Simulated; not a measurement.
Results of a calculation; reference values are marked as such.
Spin polarisation of the 6d2 shell in Rf. Start: [Rn] 5f14 6d(up 1, down 1) 7s2; electrons of 6d are moved from spin down to spin up, other shells keep equal spins. Level of theory: scalar-relativistic Kohn-Sham, LDA (Slater exchange, Perdew-Wang correlation), spin-polarised, spherical densities, finite nucleus; Fermi nuclear charge, rms radius of each element as measured or else 0.836 A^(1/3) + 0.57 fm (a radial shooting solver on a logarithmic mesh with Libxc functionals).

moment (Bohr magnetons),E - E(0) (eV),e(6d up) (eV),e(6d down) (eV),7s down minus up (eV),5f down minus up (eV)
0,0.000,-2.339,-2.339,0.000,0.000
0.5,-0.026,-2.436,-2.230,0.199,0.042
1,-0.103,-2.519,-2.109,0.398,0.085
1.5,-0.231,-2.590,-1.973,0.600,0.126
2,-0.411,-2.647,-1.823,0.805,0.168

At moment 2 the spin-polarisation energy is -0.411 eV and the 6d exchange splitting 0.825 eV, that is 0.412 eV per Bohr magneton; E = -I m^2/4 would give I = 0.411 eV.

Time and hardware: 5 timed runs behind this took 0.46 to 0.51 s of wall time each (median 0.47 s), on one thread (processor not recorded).
